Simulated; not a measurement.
All-electron atom: Pa3+ in [Rn] 5f2 (the NIST ground configuration).

All-electron calculation, Dirac Kohn-Sham, OLYP, spin-unpolarised, spherical densities, finite nucleus; open shells fill j = l - 1/2 first; Fermi nuclear charge, rms radius 5.6995 fm. Program: a radial shooting solver on a logarithmic mesh with Libxc functionals.

Energy parts (hartree):
total: -27293.9609
kinetic: 33187.0436
electron-nucleus: -70144.0199
Hartree: 10140.4445
exchange-correlation: -477.4292

Orbitals (lengths in bohr, moments of r in powers of bohr; <r^-3> diverges for s and p1/2):
| orbital | occ. | eigenvalue (hartree) | <r> | <r^-3> | small-component weight |
|---|---|---|---|---|---|
| 1s1/2 | 2 | -4139.500 | 0.01388 | - | 1.24e-01 |
| 2s1/2 | 2 | -770.9636 | 0.05751 | - | 2.92e-02 |
| 2p1/2 | 2 | -743.9280 | 0.04661 | - | 2.93e-02 |
| 2p3/2 | 4 | -610.7479 | 0.05669 | 33950 | 2.49e-02 |
| 3s1/2 | 2 | -194.5413 | 0.1496 | - | 1.00e-02 |
| 3p1/2 | 2 | -182.0947 | 0.1406 | - | 9.97e-03 |
| 3p3/2 | 4 | -151.4916 | 0.1588 | 8382 | 8.67e-03 |
| 3d3/2 | 4 | -131.4500 | 0.1370 | 1491 | 8.56e-03 |
| 3d5/2 | 6 | -125.1953 | 0.1423 | 1155 | 8.23e-03 |
| 4s1/2 | 2 | -49.80645 | 0.3257 | - | 3.61e-03 |
| 4p1/2 | 2 | -44.18808 | 0.3241 | - | 3.52e-03 |
| 4p3/2 | 4 | -36.24618 | 0.3604 | 2198 | 3.01e-03 |
| 4d3/2 | 4 | -27.20379 | 0.3576 | 365.8 | 2.81e-03 |
| 4d5/2 | 6 | -25.73625 | 0.3685 | 275.7 | 2.68e-03 |
| 4f5/2 | 6 | -13.85027 | 0.3592 | 67.49 | 2.34e-03 |
| 4f7/2 | 8 | -13.47135 | 0.3646 | 63.25 | 2.29e-03 |
| 5s1/2 | 2 | -11.59693 | 0.6825 | - | 1.15e-03 |
| 5p1/2 | 2 | -9.43036 | 0.7110 | - | 1.05e-03 |
| 5p3/2 | 4 | -7.57845 | 0.7902 | 510.3 | 8.83e-04 |
| 5d3/2 | 4 | -4.39531 | 0.8902 | 69.43 | 6.94e-04 |
| 5d5/2 | 6 | -4.12169 | 0.9187 | 51.61 | 6.57e-04 |
| 6s1/2 | 2 | -2.48327 | 1.504 | - | 2.79e-04 |
| 6p1/2 | 2 | -1.85654 | 1.670 | - | 2.25e-04 |
| 6p3/2 | 4 | -1.54339 | 1.880 | 84.28 | 1.79e-04 |
| 5f5/2 | 2 | -0.90367 | 1.468 | 5.299 | 2.80e-04 |
| 5f7/2 | 0 | -0.87564 | 1.504 | 4.843 | 2.68e-04 |
| 6d3/2 | 0 | -0.81827 | 2.600 | 7.130 | 9.30e-05 |
| 7s1/2 | 0 | -0.79638 | 3.429 | - | 5.79e-05 |
| 6d5/2 | 0 | -0.79050 | 2.691 | 5.238 | 8.69e-05 |

The highest occupied level is 5f5/2 at -24.590 eV. The density falls to 0.001 e/bohr^3 at r = 3.65 bohr. The electron density at the nucleus is 5.726e+06 e/bohr^3.

The run behind this took 0.27 s (wall time) on one thread (processor not recorded).
